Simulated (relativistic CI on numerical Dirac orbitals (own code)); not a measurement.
# One change at a time: Ac⁷⁵⁺

Base calculation: Dirac-Coulomb-Breit CI, KLI orbitals optimised for each configuration, a model potential for QED, unscaled Slater integrals.

CI space (outside the closed core [Ne]): 3s²3p², 3s²3p3d, 3s3p³, 3s²3d², 3p⁴, 3s3p²3d, 3p²3d², 3s3p3d², 3p³3d, 3s²3d4s, 3s²3d4p, 3s²3p4s, 3s3p3d4s, 3p³4s, 3s²3p4p, 3s3p3d4p. Levels of other configurations are missing.

Variants: (1) valence Slater integrals scaled by 0.9; (2) QED terms removed; (3) only the first 3 configurations. Shifts of the energy above 3s²3p² ³P0, in eV, for the lowest level and the first level of each name with at least 55 % of one term (blank where a level changes its place among those of its configuration and J or its character, or is not in the variant):

| Level | Base | Δ(1) | Δ(2) | Δ(3) |
| --- | --- | --- | --- | --- |
| 3s²3p² ³P0 | 0.00 | 0.00 | 0.00 | 0.00 |
| 3s²3p² ³P1 | 870.35 | +1.65 | -0.39 | +0.34 |
| 3s²3p² ¹D2 | 881.69 | +0.46 | -0.38 | +0.82 |
| 3s²3p3d ³F°2 | 1148.18 | +2.77 | +1.89 | -1.40 |
| 3s²3p² ³P2 | 1761.86 | +1.63 | -0.68 | +3.67 |
| 3s²3p² ¹S0 | 1787.68 | -0.70 | -0.66 | +5.38 |
| 3s3p³ ³D°3 | 1982.44 | +3.38 | +7.93 | -0.74 |
| 3s3p³ ³P°0 | 1994.18 | +3.06 | +6.96 | +0.97 |
| 3s²3p3d ³P°0 | 2078.83 | -2.15 | +2.82 | +1.05 |
| 3s3p²3d ⁵D0 | 2225.54 | +6.51 | +10.54 |  |
| 3s²3p3d ³F°4 | 2226.52 | +2.85 | +1.03 | +0.79 |
| 3s²3p3d ³D°3 | 2266.10 | -1.34 | +1.15 | +2.32 |
| 3s²3p3d ¹P°1 | 2280.25 | -2.51 | +1.14 | +1.76 |
| 3s3p²3d ³G5 | 2445.48 | +3.22 | +9.95 |  |

At this charge energies of transitions that change n are usually good to better than 1 %, and those within a shell (Δn = 0) to a few per cent.

Ionisation energy from the two ground configurations alone: base 10482.5 eV. The NIST ASD value (theoretical) is 10480 eV.

LS names give the leading component of a level, which can be under half, so a name can repeat, a term be missing and a line seem to break the LS rules.

Time and hardware: 4 timed runs behind this took 0.07 to 0.49 s of wall time each, on one thread (processor not recorded).
